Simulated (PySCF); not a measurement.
**Simulated absorption spectrum**

1-ethylpyrazole, C5H8N2.
Cartesian coordinates in Å at the GFN2-xTB level; atoms count from 1:
```xyz
15
C5H8N2 angstrom
C     -2.110    0.152    0.314
C     -1.127   -0.452   -0.687
N      0.230   -0.119   -0.352
C      1.049   -0.760    0.504
C      2.222   -0.043    0.550
C      2.005    1.032   -0.321
N      0.799    0.972   -0.853
H     -3.130   -0.096    0.033
H     -2.002    1.234    0.329
H     -1.919   -0.231    1.314
H     -1.320   -0.053   -1.685
H     -1.228   -1.541   -0.709
H      0.753   -1.661    1.003
H      3.104   -0.260    1.117
H      2.670    1.833   -0.579
```

Computed with TDDFT CAM-B3LYP/def2-SVPD, vertical, gas phase, core orbitals frozen in the response (PySCF 2.14.0, density-fitted response routines).

Broadening: Gaussians 0.25 eV wide at half height, area fixed by f = 4.319×10⁻⁹ ∫ε dν̃. The cross-section is σ = 3.8235×10⁻²¹ ε cm², given in Mb (10⁻¹⁸ cm²). The width is an assumption, not a result. The curve ends short of the highest state used, and states not computed would add to its high-energy end.

E (eV), σ (Mb) and a bar:
```
     6.25       0.10 
     6.27       0.20 
     6.29       0.37 
     6.31       0.65 
     6.34       1.45 #
     6.36       2.37 #
     6.38       3.73 ##
     6.40       5.68 ###
     6.42       8.33 ####
     6.44      11.80 ######
     6.46      16.12 #########
     6.48      21.27 ###########
     6.51      30.18 ################
     6.53      36.45 ####################
     6.55      42.51 #######################
     6.57      47.89 ##########################
     6.59      52.13 ############################
     6.61      54.86 #############################
     6.63      55.89 ##############################
     6.66      54.31 #############################
     6.68      51.55 ############################
     6.70      47.95 ##########################
     6.72      44.05 ########################
     6.74      40.37 ######################
     6.76      37.37 ####################
     6.78      35.32 ###################
     6.80      34.33 ##################
     6.83      34.61 ###################
     6.85      35.60 ###################
     6.87      36.83 ####################
     6.89      37.94 ####################
     6.91      38.64 #####################
     6.93      38.70 #####################
     6.95      38.01 ####################
     6.97      36.57 ####################
     7.00      33.16 ##################
     7.02      30.27 ################
     7.04      27.09 ###############
     7.06      23.79 #############
     7.08      20.52 ###########
     7.10      17.40 #########
     7.12      14.53 ########
     7.14      11.98 ######
     7.17       8.78 #####
     7.19       7.06 ####
     7.21       5.65 ###
     7.23       4.50 ##
     7.25       3.57 ##
     7.27       2.82 #
     7.29       2.22 #
     7.31       1.73 #
     7.34       1.18 #
     7.36       0.92 
     7.38       0.74 
     7.40       0.64 
     7.42       0.64
```

(1) Where are the band maxima, and which computed states make them?

(2) On this curve, what absorbance would a 10⁻³ mol/L sample give at 193 nm over a 1 cm path?

(3) Does any computed singlet lie in the visible range?

(4) Coming from long wavelengths, where does ε first pass 100 L mol⁻¹ cm⁻¹?

Results:

(1) 187 nm (6.63 eV), ε about 15000, made up of S1 (98%); 179 nm (6.92 eV), ε about 10000, made up of S2 (66%), S3 (13%) and S4 (18%) (ε in L mol⁻¹ cm⁻¹; maxima over ε = 5, shares over 10%). At its high-energy end, 7.42 eV, the curve is still rising (ε about 170, from S5 and S6). The states used: S1 6.63 eV (f 0.133); S2 6.90 eV (f 0.064); S3 6.94 eV (f 0.012); S4 7.04 eV (f 0.030); S5 7.21 eV (f 0.0045); S6 7.70 eV (f 0.024); S7 7.90 eV (f 0.0081); S8 8.02 eV (f 0.0050).

(2) 193 nm is 6.424 eV, where ε is about 2300 L mol⁻¹ cm⁻¹, so A = ε c l ≈ 2.3 (Beer–Lambert, with the gas-phase spectrum and the assumed width).

(3) No computed singlet lies in the visible range (380 to 750 nm); the lowest, at 187 nm, stands 3.36 eV above its violet end (3.26 eV).

(4) At about 197 nm (6.29 eV), 0.33 eV below S1.

One conformer stands for the species.

Time and hardware: the TDDFT CAM-B3LYP/def2-SVPD run behind this (15 atoms in its input) needed 47 s on one thread (processor not recorded).
